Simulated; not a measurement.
# An elementary step

Start structure (AlSiH4ClF2, closed shell), relaxed at PBE0-D4/def2-TZVP:

```
atom    x (Å)    y (Å)    z (Å)
 Al1  -1.1738  -0.4240  -0.3493
 Si2   1.1738   0.1130  -0.7322
  F3  -1.6297  -1.9847  -0.0673
  F4  -2.3567   0.6194  -0.8337
  H5   0.0566   0.6154   2.1206
 Cl6  -1.1941   0.3104   2.1536
  H7   1.3820   1.1964  -1.7300
  H8   1.9977  -1.0618  -1.1242
  H9   1.7442   0.6160   0.5625
```

The step: AlSiH₄ClF₂ ([F][Al]([F])([SiH3])[ClH]) → AlSiH₂ClF₂ ([F][Al]([F])([SiH2])[Cl]) + H₂; bonds formed: Si2–H5, H5–H9; dative contacts that become bonds: Al1–Cl6; bonds broken: Si2–H9, H5–Cl6. Computed with an electronic-structure code (basis: def2-TZVPP and def2-QZVPP); correlated methods freeze the cores. Extrapolation: Hartree–Fock as exp(−7.88 √X), correlation as X^−2.97. Energies below are by CCSD(T) at an estimated basis limit (MP2 extrapolated from triple and quadruple zeta, plus CCSD(T) − MP2 in triple zeta).

Q: What are the electronic barrier and the energy of the step, from the start structure to the end structure? (Judge from chemistry; the value comes from the calculation.)

A: Computed: Barrier 9.80 kcal/mol; step energy 2.47 kcal/mol (uphill); reverse barrier, their difference, 7.33 kcal/mol. Barrier and step energy count from the start structure, the reverse barrier from the end structure.

The saddle point: One imaginary mode of 503i cm⁻¹.
```
   pair  start (Å)  saddle (Å)  end (Å)
Al1–Cl6       2.61        2.28     2.14
 Si2–H5       3.10        2.01     1.81
  H5–H9       2.30        0.97     0.80
 Si2–H9       1.50        1.64     1.83
 H5–Cl6       1.29        1.65     2.52
```

Zero-point energy (harmonic, PBE0-D4): ZPE is 23.95 kcal/mol at the start and 23.19 kcal/mol at the saddle, so the barrier goes from 9.80 to 9.05 kcal/mol.

No T1 diagnostic of these runs exceeds 0.013. The start structure is not quite a true minimum (one mode of 42i cm⁻¹).

Labels in which every atom is bracketed show which atoms are joined, not bond orders.

For scale, one of the runs: CCSD(T)/def2-TZVPP, 244 basis functions, launched by `dft run in.yaml --threads 4 --pin off --events-out ev --progress --plain --max-ram 9574MiB`. Hardware: 4 CPU threads of an AMD EPYC 7R43, shared host. Wall time 2.5 min; peak host memory 4.6 GiB.
